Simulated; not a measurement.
Relaxation path of GeF2(OH)2 (start shape: square planar, trans F/O, F/O). Method: PBE0/def2-TZVP, restricted.

```xyz
7

Ge     0.3362     0.3362     0.0000
F      2.1003     0.3362     0.0000
F      0.3362     2.1003     0.0000
O     -1.5176     0.3362     0.0000
H     -1.9275     0.3362    -0.8791
O      0.3362    -1.5176     0.0000
H      0.3362    -1.9275     0.8791
```
Charge 0, spin multiplicity 1.

Energy above the end point at the optimiser's evaluations (trial steps that it rejected included):

```
evaluation  kcal/mol
----------  --------
1              64.33
2              59.86
3              53.35
4              42.64
5              29.14
6              16.22
7               5.83
8               0.68
9               0.12
10              0.10
11              0.09
12              0.06
13              0.05
14              0.05
15              0.02
16              0.06
17              0.01
18              0.01
19              0.01
20              0.00
21              0.00
22              0.00
```

Distances along the way (Å):

```csv
evaluation,Ge1–O4,Ge1–O6,Ge1–F2
1,1.85,1.85,1.76
5,1.75,1.75,1.76
9,1.73,1.73,1.72
13,1.73,1.73,1.72
17,1.73,1.73,1.72
22,1.73,1.73,1.72
```

Outcome: the intended bonds are there, in a shape that is tetrahedral; minimum (C2).
